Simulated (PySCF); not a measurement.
## Bh⁸¹⁺ (bohrium, charge +81): PBE0 calculation

Configuration: [Ar] 3d8, high-spin 3F determinant. Calculation: PySCF 2.14, in an uncontracted even-tempered set (16 s from 30 bohr⁻², ratio 2.5; 13 p from 39 bohr⁻², ratio 2.5; 7 d from 39 bohr⁻², ratio 2.5; 4 f from 150 bohr⁻², ratio 2.7; 3 g from 220 bohr⁻², ratio 2.7); the spin-free X2C one-electron Hamiltonian (Gaussian nucleus).

```json
{
  "Total energy": "-34292.65 hartree",
  "One-electron energy": "-37993.62 hartree",
  "Hartree (Coulomb) energy": "4101.87 hartree",
  "Exchange-correlation energy": "-400.90 hartree",
  "⟨S²⟩": "2.0000",
  "⟨L²⟩": "12.000",
  "Sum of ⟨r⟩": "2.175 bohr",
  "Sum of ⟨r²⟩": "0.2578 bohr²"
}
```

```
shell  electrons  mean orbital energy (eV)  spread (eV)  rms radius, mean of both spins (bohr)
 1s α          1                 -175690.4            0                                 0.0118
 1s β          1                 -175690.2            0                                 0.0118
 2s α          1                  -40046.9            0                                 0.0481
 2s β          1                  -40031.8            0                                 0.0481
 2p α          3                  -32850.2            0                                 0.0476
 2p β          3                  -32834.6            0                                 0.0476
 3s α          1                  -14830.8            0                                  0.121
 3s β          1                  -14807.9            0                                  0.121
 3p α          3                  -12837.1            0                                  0.128
 3p β          3                  -12813.9            0                                  0.128
 3d α          5                  -11449.1       12.248                                  0.118
 3d β          3                  -11431.2            0                                  0.118
```

Spin-orbit coupling is strong in this species (close to jj coupling), so the high-spin LS determinant is a model state, not a physical level.

Densities and radii are taken from the X2C orbitals without a picture-change correction, which distorts them close to the nucleus.
